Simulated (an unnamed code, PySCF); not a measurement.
Species: BHI (charge -1, singlet). 
Geometry from a B3LYP-D3(BJ)/def2-TZVP (unnamed code) optimisation:
SMILES: [BH-]I
```xyz
3

B     -1.0393    -1.8854     0.4400
H     -1.9445    -1.6313    -0.3611
I      0.1347     0.2087    -0.0347
```
Charge -1, spin multiplicity 1.

Total electronic energies in hartree. Cores are frozen in MP2, double hybrids, RPA and coupled cluster. Open shells: UHF or UKS. Spin-orbit coupling is left out. The frozen core is the preceding noble-gas configuration, with the filled d and f shells of earlier blocks. In def2 rows, elements after Kr have scalar-relativistic effective core potentials. STO-3G rows are all-electron and non-relativistic. CBS(X,Y): correlation extrapolated as X^-3; Hartree-Fock from the larger set.

In the largest basis the Hartree-Fock reference is not the lowest determinant (it is unstable), so HF and MP2 rows are strained. 

| level | program | energy (Eh) |
|---|---|---|
| HF/STO-3G | unnamed code | [?] |
| SVWN5/def2-TZVPD | unnamed code | [?] |
| BP86-D3(BJ)/def2-TZVPD | PySCF + dftd3 | [?] |
| PBE0-D4/def2-TZVP | unnamed code + dftd4 | -323.10509 |
| B2PLYP-D3(BJ)/def2-TZVPD | unnamed code + dftd3 | -322.82996 |
| SCS-MP2/def2-SVP | unnamed code | -322.02103 |
| CCSD(T)/def2-TZVPPD | unnamed code | -322.17469 |
| CCSDT/def2-SVP | unnamed code | -322.05571 |
| CCSD(T)/CBS(def2-TZVPPD,def2-QZVPPD) | unnamed code | -322.2216 |

Task: Some entries are withheld; supply them.

Result: 
- HF/STO-3G, energy (Eh): -6875.40773
- SVWN5/def2-TZVPD, energy (Eh): -322.42611
- BP86-D3(BJ)/def2-TZVPD, energy (Eh): -323.27280
